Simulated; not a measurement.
The mean radii <r> (bohr) of the occupied orbitals of an atom or ion are listed with their occupations. Calculated with a radial shooting solver on a logarithmic mesh with Libxc functionals: scalar-relativistic Kohn-Sham, LDA (Slater exchange, VWN5 correlation), spin-polarised, spherical densities, finite nucleus; Fermi nuclear charge, rms radius of each element as measured or else 0.836 A^(1/3) + 0.57 fm.

orbital  occ.      <r>
1s down     1  0.01241
1s up       1  0.01241
2s up       1  0.05202
2s down     1  0.05202
2p up       3  0.04937
2p down     3  0.04937
3s up       1   0.1344
3s down     1   0.1344
3p up       3   0.1401
3p down     3   0.1401
3d up       5   0.1279
3d down     5   0.1279
4s up       1   0.2891
4s down     1   0.2891
4p up       3   0.3141
4p down     3   0.3141
4d up       5   0.3247
4d down     5   0.3246
4f up       7   0.3153
4f down     7   0.3152
5s up       1   0.5870
5s down     1   0.5862
5p up       3   0.6614
5p down     3   0.6604
5d up       5   0.7555
5d down     5   0.7548
6s up       1    1.195
6s down     1    1.201
6p up       3    1.395
6p down     3    1.405
5f up       4   0.9590

Name the element and its charge. Open shells, if any, are filled with parallel spins first.

Answer. Z = 98, californium, charge +8: Cf8+ in [Rn] 5f4. The 1s radius gives Z: for a bare nucleus <r> = (2 gamma + 1)/(2Z) with gamma = sqrt(1 - (Z/c)^2), 0.01223 bohr for Z = 98, and screening makes it slightly larger (0.01241 here). The occupations add up to 90, and the charge is Z minus that.

Cost: the run behind this needed 0.34 s of wall time on one thread (processor not recorded).
